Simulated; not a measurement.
The numbers below are computed, except where a source is named.
Minus the highest occupied eigenvalue as an estimate of the ionisation energy, Co20+ to Co26+. The LB94 potential has the -1/r tail that LDA and GGA lack but no energy functional. Code: a radial shooting solver on a logarithmic mesh with Libxc functionals. Model: scalar-relativistic Kohn-Sham, LB94 model potential, spin-polarised, spherical densities, finite nucleus; open shells are filled with parallel spins first; Fermi nuclear charge, rms radius 3.7875 fm.

| species | configuration | HOMO | -e(HOMO) (eV) | <r> (bohr) | IE, NIST (eV) | kind |
|---|---|---|---|---|---|---|
| Co20+ | [He] 2s2 2p3 | 2p up | 1718.3 | 0.208 | 1724 | semi-emp. |
| Co21+ | [He] 2s2 2p2 | 2p up | 1827.1 | 0.205 | 1844 | semi-emp. |
| Co22+ | [He] 2s2 2p1 | 2p up | 1936.8 | 0.201 | 1961 | semi-emp. |
| Co23+ | [He] 2s2 | 2s | 2110.6 | 0.233 | 2119 | semi-emp. |
| Co24+ | [He] 2s1 | 2s up | 2215.3 | 0.230 | 2218.9 | theory |
| Co25+ | [He] | 1s | 9495.9 | 0.0557 | 9544.2 | theory |
| Co26+ | 1s1 | 1s up | 9953.7 | 0.0549 | 10012.1 | theory |

Reference values: NIST Atomic Spectra Database (exp. = measured, semi-emp. = semi-empirical, theory = theoretical value adopted there). Open shells are spherical and high-spin; term and fine-structure splittings are not resolved.

Run times: 7 timed runs behind this needed 0.03 to 0.1 s of wall time each (median 0.09 s), on one thread (processor not recorded).
